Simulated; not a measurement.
Isolated molecules relaxed with PBE0-D4/def2-TZVP; ΔE leaves out vibrations. CCSD(T)/CBS is the MP2 limit (def2-TZVPP, def2-QZVPP) plus CCSD(T) − MP2 in def2-TZVPP, frozen cores. DFT in def2-TZVPP. B3LYP here is the variant with VWN-RPA as its local correlation; programs differ in this. One conformer a species, not always the lowest.

Reaction (ligand exchange at the Si–C bond): `[SiH3]CSCS` + `NC(O)=S` → `OC(=S)N[SiH3]` + `CSCS`

| level | ΔE (kcal/mol) |
| --- | --- |
| PBE-D4 | -14.9 |
| B3LYP-D4 | -16.2 |
| B3LYP | -16.0 |
| HF/def2-TZVPP | -17.1 |
| MP2/def2-TZVPP | -17.0 |
| SCS-MP2/def2-TZVPP | -17.1 |
| MP2/def2-QZVPP | -17.0 |
| CCSD/CBS(def2) | -16.4 |

**Question.** What does CCSD(T)/CBS give? (An estimate is asked.)

**Answer.** The calculation gave: -16.4 kcal/mol. The listed levels differ from it by 1.5, 0.2, 0.4, -0.7, -0.6, -0.7, -0.6, 0.0 kcal/mol.

Largest T1 diagnostic among the species: 0.016.

CCSD(T)/CBS has its own doubt, a few kJ/mol and more with outer-core shells, so smaller differences from it don't rank the levels.

Wall-clock times of runs on species here (7 to 13 atoms): PBE-D4/def2-TZVPP single point (4 runs), 2.3 to 4.3 s each; CCSD(T)/def2-TZVPP single point (4 runs), 47 s to 3.9 min each. They ran on 2 to 4 threads of AMD EPYC 7R13 or Arm Neoverse V1. The hosts were shared with other jobs. The program was a development build.
